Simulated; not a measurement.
A set of 12 reactions (substitution), with CCSD(T)/CBS values in kJ/mol:

| reaction | ΔE |
| --- | --- |
| `NBCF` + `O[SiH2]F` → `FCO[SiH2]F` + `BN` | 61.2 |
| `C/N=C/NC` + `BCO` → `BCO/C=N/C` + CH₃NH₂ | 9.9 |
| `C#CC#N` + H–F → `C#CF` + `C#N` | 135.2 |
| `C/N=C/NC` + `O[SiH](O)N[SiH2]F` → `CN([SiH2]F)[SiH](O)O` + `CNC=N` | 27.7 |
| `[SiH3]C([SiH3])BCl` + `BO` → `BOC([SiH3])[SiH3]` + `BCl` | 157.7 |
| `C=C=C(C)OC` + H–F → `C=C=C(C)F` + CH₃OH | 15.9 |
| `CC(N)=O` + CH₃NH₂ → `CNC(N)=O` + CH₄ | -44.7 |
| `[SiH3]B[CH2][SnH3]` + `BS` → `BSCB[SiH3]` + `[SnH4]` | 77.2 |
| `N=C(CN)CF` + H–F → `N=C(CF)CF` + NH₃ | 19.3 |
| `C[SiH](O)CF` + `[OH][SnH3]` → `FC[O][SnH3]` + `C[SiH2]O` | 24.4 |
| `C[CH](C)[Mg][F]` + `CCS` → `CCSC(C)C` + `[F][MgH]` | -4.4 |
| `C/C(C=S)=C/N` + H₂S → `S=CS` + `C/C=C/N` | 34.6 |

Calculated with an electronic-structure code (gas phase, PBE0-D4/def2-TZVP geometries, no zero-point term in ΔE). CCSD(T)/CBS is the MP2 limit (def2-TZVPP, def2-QZVPP) plus CCSD(T) − MP2 in def2-TZVPP, frozen cores. This one scheme is used for every species. Double bonds are as drawn, so ΔE can hold a change between cis and trans. DFT in def2-TZVPP. B3LYP here is the variant with VWN-RPA as its local correlation; programs differ in this. Elements past krypton have def2 core potentials. For Mg, Sn outer-core shells are correlated without core-valence functions, which leaves a few kJ/mol of doubt a bond. One conformer a species, not always the lowest. Close contacts that the SMILES don't draw, and that count in the energies: O···B 1.68 Å in `BCO`.

Q: Give the mean, mean absolute and largest difference (level minus CCSD(T)/CBS, kJ/mol) for: PBE-D4, PBE0-D4, ωB97X-V, ωB97M-V, B2PLYP, r2SCAN, PBE0, B3LYP, CCSD/def2-TZVPP, CCSD(T)/def2-TZVPP, HF/def2-QZVPP, SCS-MP2/def2-QZVPP, MP2/CBS(def2), CCSD/CBS(def2). (An estimate is asked.)

A: The calculation gave: 
| level | mean | mean absolute | largest |
| --- | --- | --- | --- |
| PBE-D4 | -1.8 | 4.8 | -12.0 |
| PBE0-D4 | -1.8 | 4.3 | -11.9 |
| ωB97X-V | -7.6 | 7.7 | -19.9 |
| ωB97M-V | -4.9 | 5.1 | -17.3 |
| B2PLYP | -3.4 | 5.4 | -10.0 |
| r2SCAN | -2.9 | 5.5 | -13.8 |
| PBE0 | -2.3 | 5.0 | -12.5 |
| B3LYP | -6.1 | 9.3 | -18.9 |
| CCSD/def2-TZVPP | -3.5 | 3.9 | -9.3 |
| CCSD(T)/def2-TZVPP | -2.0 | 2.4 | -4.8 |
| HF/def2-QZVPP | -14.7 | 15.9 | -36.7 |
| SCS-MP2/def2-QZVPP | -0.2 | 1.3 | 4.5 |
| MP2/CBS(def2) | 5.7 | 6.2 | 16.4 |
| CCSD/CBS(def2) | -1.5 | 2.1 | -5.4 |

The largest T1 diagnostic in the set is 0.018, for `S=CS` (customary mark 0.02).

CCSD(T)/CBS is a level of theory with its own doubt, and the functionals carry their triple-zeta basis error, so these figures describe this set and don't rank the functionals.

Wall-clock times of runs on species here (2 to 18 atoms): PBE-D4/def2-TZVPP single point (44 runs), 0.2 to 14 s each on 2 to 4 threads, plus one NVIDIA H100 GPU for 3 of the runs; wB97X-V/def2-TZVPP single point (44 runs), 0.4 to 20 s each on 2 to 4 threads, plus one NVIDIA H100 GPU for 3 of the runs; PBE0-D4/def2-TZVP relaxation (44 runs), 0.6 to 94 s each on 2 to 4 threads, plus one NVIDIA H100 GPU for 3 of the runs; PBE0-D4/def2-TZVP vibrational analysis (33 runs), 1.2 s to 3.9 min each on 2 to 4 threads. They ran on various AMD EPYC, Arm Neoverse and Intel Xeon processors (where recorded). Some hosts and some GPUs were shared, and the program was a development build.
